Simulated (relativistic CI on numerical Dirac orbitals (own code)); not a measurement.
# Electric-dipole lines of Rg⁶⁴⁺

These numbers are calculated, not measured: Dirac-Coulomb-Breit CI, KLI orbitals optimised for each configuration, a model potential for QED, unscaled Slater integrals (own radial code, finite nucleus).

Configuration list (outside the closed core [Ar] 3d10): 4s²4p⁶4d¹⁰4f, 4s²4p⁶4d⁹4f², 4s²4p⁵4d¹⁰4f², 4s²4p⁶4d¹⁰5s, 4s²4p⁶4d¹⁰5p, 4s4p⁶4d¹⁰4f², 4s²4p⁶4d⁹4f5s, 4s²4p⁶4d¹⁰5d, 4s²4p⁶4d⁹4f5p, 4s²4p⁶4d¹⁰5f, 4s²4p⁶4d¹⁰5g, 4s²4p⁵4d¹⁰4f5s, 4s²4p⁶4d¹⁰6s, 4s²4p⁶4d⁹4f5f, 4s²4p⁶4d¹⁰6p, 4s²4p⁶4d¹⁰6d, 4s²4p⁶4d¹⁰6f, 4s4p⁶4d¹⁰5s², 4s²4p⁶4d¹⁰7s, 4s²4p⁶4d¹⁰7p, 4s4p⁶4d¹⁰4f5p, 4s²4p⁶4d¹⁰8s, 4s4p⁶4d¹⁰5s5d, 4p⁶4d¹⁰4f³, 4p⁶4d⁹4f⁴, 4p⁵4d¹⁰4f⁴, 4p⁶4d⁹4f³5s. Double excitations out of closed p, d and f shells are left out; levels of such configurations are missing from the list, as are those of other unlisted configurations, and high levels can miss mixing partners. These lack a partner that the ground configuration has and come out too high: 4s²4p⁶4d⁹4f5p, 4s²4p⁵4d¹⁰4f5s, 4s²4p⁶4d⁹4f5f.

| λ vac (nm) | Lower | Upper | A (s⁻¹) | gf | Branching (%) |
| --- | --- | --- | --- | --- | --- |
| 0.67146 | 4s²4p⁶4d¹⁰4f ²F°5/2 [1] | 4s²4p⁶4d¹⁰5g ²G7/2 [354] | 1.28e+14 | 6.93e+00 | 96.3 |
| 0.68546 | 4s²4p⁶4d¹⁰4f ²F°7/2 [2] | 4s²4p⁶4d¹⁰5g ²G9/2 [355] | 1.32e+14 | 9.27e+00 | 99.8 |
| 0.75494 | 4s²4p⁶4d¹⁰4f ²F°7/2 [2] | 4s²4p⁶4d⁹4f5p ²F7/2 [272] | 2.20e+13 | 1.50e+00 | 86.4 |
| 0.75729 | 4s²4p⁶4d¹⁰4f ²F°5/2 [1] | 4s²4p⁶4d⁹4f5p ²G7/2 [244] | 2.51e+13 | 1.73e+00 | 88.7 |
| 0.75821 | 4s²4p⁶4d¹⁰4f ²F°7/2 [2] | 4s²4p⁶4d⁹4f5p ²G9/2 [263] | 2.45e+13 | 2.12e+00 | 88.7 |
| 0.85465 | 4s²4p⁶4d¹⁰4f ²F°7/2 [2] | 4s²4p⁶4d⁹4f5p ²F7/2 [236] | 2.02e+13 | 1.77e+00 | 99.4 |
| 0.86035 | 4s²4p⁶4d¹⁰4f ²F°5/2 [1] | 4s²4p⁶4d⁹4f5p ²G7/2 [222] | 1.48e+13 | 1.31e+00 | 99.4 |
| 2.1015 | 4s²4p⁶4d¹⁰4f ²F°5/2 [1] | 4s²4p⁶4d⁹4f² ²F5/2 [87] | 1.63e+13 | 6.48e+00 | 99.9 |
| 2.1102 | 4s²4p⁶4d¹⁰4f ²F°7/2 [2] | 4s²4p⁶4d⁹4f² ²D5/2 [106] | 9.31e+12 | 3.73e+00 | 100.0 |
| 2.1127 | 4s²4p⁶4d¹⁰4f ²F°5/2 [1] | 4s²4p⁶4d⁹4f² ²D3/2 [86] | 1.18e+13 | 3.17e+00 | 100.0 |
| 2.1169 | 4s²4p⁶4d¹⁰4f ²F°7/2 [2] | 4s²4p⁶4d⁹4f² ²D5/2 [105] | 5.18e+12 | 2.09e+00 | 100.0 |
| 2.1230 | 4s²4p⁶4d¹⁰4f ²F°7/2 [2] | 4s²4p⁶4d⁹4f² ²F7/2 [104] | 1.52e+13 | 8.23e+00 | 99.9 |
| 2.1479 | 4s²4p⁶4d¹⁰4f ²F°7/2 [2] | 4s²4p⁶4d⁹4f² ²G9/2 [99] | 9.37e+12 | 6.48e+00 | 100.0 |
| 2.2073 | 4s²4p⁶4d¹⁰4f ²F°5/2 [1] | 4s²4p⁶4d⁹4f² ²G7/2 [71] | 6.38e+12 | 3.73e+00 | 100.0 |
| 2.4540 | 4s²4p⁶4d⁹4f² ²L17/2 [23] | 4s²4p⁵4d¹⁰4f² ²K°15/2 [129] | 3.73e+12 | 5.38e+00 | 74.0 |
| 2.4590 | 4s²4p⁶4d⁹4f² ²K13/2 [6] | 4s²4p⁵4d¹⁰4f² ²I°11/2 [113] | 3.84e+12 | 4.18e+00 | 75.5 |
| 2.4607 | 4s²4p⁶4d⁹4f² ⁴K15/2 [16] | 4s²4p⁵4d¹⁰4f² ⁴I°13/2 [123] | 3.75e+12 | 4.77e+00 | 74.2 |
| 2.4654 | 4s²4p⁶4d⁹4f² ⁴I11/2 [9] | 4s²4p⁵4d¹⁰4f² ⁴H°9/2 [115] | 2.80e+12 | 2.55e+00 | 54.8 |
| 2.6399 | 4s²4p⁶4d¹⁰4f ²F°5/2 [1] | 4s²4p⁶4d⁹4f² ²G7/2 [46] | 2.87e+12 | 2.40e+00 | 100.0 |
| 2.6755 | 4s²4p⁶4d¹⁰4f ²F°7/2 [2] | 4s²4p⁶4d⁹4f² ⁴F7/2 [62] | 2.09e+12 | 1.79e+00 | 98.7 |

Terms are leading LS components. Brackets give the number of a level in order of energy, since labels repeat. The list gives strong lines, with weight on those to low levels, without lines whose two gauges differ by over a factor of 2.5, among the lowest 400 of 3043 levels, so that lines to higher ones, which can be the strongest, are missing. Levels whose partners in the same complex of configurations lie outside the list can be far off, and so can their lines. Rates are taken at the computed energies, electric ones in the length gauge.

At this charge energies of transitions that change n are usually good to better than 1 %, and those within a shell (Δn = 0) to a few per cent.

LS names give the leading component of a level, which can be under half, so a name can repeat, a term be missing and a line seem to break the LS rules.

Time and hardware: the run behind this took 4.3 s of wall time on one thread of Intel Xeon Platinum 8375C (Ice Lake). The host was shared with other jobs, which can slow a run.
